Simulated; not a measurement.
Charge is removed step by step from the 7p3/2 level of neutral moscovium, starting from [Rn] 5f14 6d10 7s2 7p(1/2: 2, 3/2: 1). Method: Dirac Kohn-Sham, BLYP, spin-unpolarised, spherical densities, finite nucleus; Fermi nuclear charge, rms radius 6.1 fm (estimated from 0.836 A^(1/3) + 0.57 fm); computed with a radial shooting solver on a logarithmic mesh with Libxc functionals.

removed (e)  E - E(0) (eV)  eigenvalue (eV)  E minus straight line (eV)
0                    0.000           -2.543                       0.000
0.125                0.359           -3.206                      -0.314
0.25                 0.802           -3.893                      -0.543
0.375                1.333           -4.603                      -0.685
0.5                  1.954           -5.332                      -0.737
0.625                2.667           -6.080                      -0.697
0.75                 3.475           -6.845                      -0.562
0.875                4.379           -7.626                      -0.330
1                    5.382           -8.422                       0.000

Removing the whole electron costs 5.382 eV by Delta-SCF, against 2.543 eV from minus the eigenvalue at the starting occupation. Slater's transition state (half an electron removed) gives 5.332 eV. Integrating minus the eigenvalue over the occupation (Janak's theorem) gives 5.382 eV. The mean slope of the eigenvalue, de/dn, is 5.88 eV per electron.

Time and hardware: 9 timed runs behind this took 0.27 to 0.29 s of wall time each (median 0.28 s), on one thread (processor not recorded).
